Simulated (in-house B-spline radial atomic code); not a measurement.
A run on Ac- that did not converge. Method: scalar-relativistic (X2C) CAM-B3LYP, spin-polarised, spherical fractional occupations, exact exchange averaged over the configuration, Fermi nucleus of rms radius 5.66974 fm; computed with an all-electron radial atomic-structure program (B-spline basis).

Command:
```bash
python run_scf.py task.json out
```
Settings (nuclear radius in fm, mass in u):
```
Z                89
configuration    [Rn] 6d2 7s2
hamiltonian      x2c
method           camb3lyp
spin_polarised   True
nucleus          fermi
rms_radius       5.66974
atomic_mass      227.02775
speed_of_light   137.035999084
exact_exchange   averaged over the configuration
```

First and last ten iterations of the last attempt (damped for 15 steps, keeping 80 % of the old Fock matrix, then DIIS):
```
 iter        energy (Eh)    residual
    1      -25711.455688    1.24e+00
    2      -25712.692096    1.11e-01
    3      -25712.919484    8.15e-02
    4      -25713.044727    6.01e-02
    5      -25713.112786    4.44e-02
    6      -25713.148920    3.29e-02
    7      -25713.167433    2.44e-02
    8      -25713.176471    1.85e-02
    9      -25713.180697    1.43e-02
   10      -25713.182914    1.10e-02
  111      -25713.183754    5.21e-06
  112      -25713.183754    4.30e-06
  113      -25713.183754    4.20e-06
  114      -25713.183754    4.52e-06
  115      -25713.183754    4.40e-06
  116      -25713.183755    4.32e-06
  117      -25713.183754    4.13e-06
  118      -25713.183754    4.45e-06
  119      -25713.183754    5.66e-06
  120      -25713.183754    6.32e-06
 not converged after 120 iterations
```

The smallest residual met was 4.1e-06; the threshold is about 9e-07. Over the last five steps the energy moves by less than 3e-07 hartree, but the orbitals didn't meet the threshold. Time taken, with all properties: 32 s on 1 thread of Intel(R) Xeon(R) 6975P-C (shared host).
